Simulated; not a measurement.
Correlation energies from several functionals, in hartree. Species: Te4+ [Kr] 4d10 5s2; Si11+ [He] 2s1; Rg [Rn] 5f14 6d10 7s1; Kr6+ [Ar] 3d10 4s2; Og [Rn] 5f14 6d10 7s2 7p6. All-electron calculation, non-relativistic Kohn-Sham, PBE, spin-polarised, spherical densities, point nucleus. Program: a radial shooting solver on a logarithmic mesh with Libxc functionals. Every spin shell is full or empty, so the densities are truly spherical. Functionals are evaluated on that one density, not self-consistently.

functional,Te4+,Si11+,Rg,Kr6+,Og
PW92,-4.7786,-0.26678,-12.087,-2.9440,-12.886
VWN5,-4.7995,-0.26782,-12.133,-2.9577,-12.934
PZ,-4.7778,-0.26632,-12.103,-2.9422,-12.908
Chachiyo,-4.7189,-0.26332,-11.967,-2.9055,-12.761
PBE,-2.6454,-0.058490,-7.3495,-1.5252,-7.8584
LYP,-2.5132,-0.085590,-6.1981,-1.5384,-6.5808
P86,-3.0005,-0.10635,-8.2115,-1.7448,-8.7845
PW91,-2.8647,-0.077691,-7.8488,-1.6681,-8.3903
AM05,-4.4560,-0.23363,-11.469,-2.7206,-12.236
OP (B88),-2.4460,-0.085481,-6.1180,-1.4908,-6.4979
TPSS,-2.6481,-0.056781,-7.3429,-1.5293,-7.8527
revTPSS,-2.6768,-0.058935,-7.3933,-1.5487,-7.9072
r2SCAN,-2.6552,-0.060095,-7.4001,-1.5451,-7.9113
Tao-Mo,-2.5598,-0.041188,-7.2214,-1.4617,-7.7220

Timing: 5 timed runs behind this took 0.12 to 0.54 s of wall time each (median 0.29 s), on one thread (processor not recorded).
